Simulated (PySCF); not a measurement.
# MMg for M along the halogens

r²SCAN with double-zeta basis sets in PySCF, for the lowest determinant that a PBE0 search found; no spin–orbit coupling. De refers to high-spin ground-configuration atoms. A positive dipole means M(−)Mg(+).

| M | basis | state (unpaired electrons) | Re (Å) | ωe (cm⁻¹) | De (eV) | μ (D) |
| --- | --- | --- | --- | --- | --- | --- |
| F | x2c-SVPall | doublet (σ ↑) | 1.771 | 718 | 4.78 | 3.11 |
| Cl | def2-SVP | doublet (σ ↑) | 2.234 | 463 | 3.66 | 3.28 |
| Br | cc-pVDZ/cc-pVDZ-PP | doublet (σ ↑) | 2.378 | 365 | 3.08 | 3.34 |
| I | def2-SVP | doublet (σ ↑) | 2.614 | 305 | 2.53 | 3.31 |
| At | def2-SVP | doublet (σ ↑) | 2.705 | 280 | 2.24 | 3.04 |

The shortest bond is that of MgF (1.771 Å), the longest that of MgAt (2.705 Å). MgF is bound most strongly (4.78 eV) and MgAt least (2.24 eV).

The rows differ in basis set, which adds steps of its own.

Down a group the atoms grow and get heavier, so bonds lengthen and wavenumbers fall; this series shows no clear exception.

Spin–orbit coupling is left out, which matters for elements this heavy, above all for dissociation energies. States were picked by a PBE0 search and need not be the measured ground states.
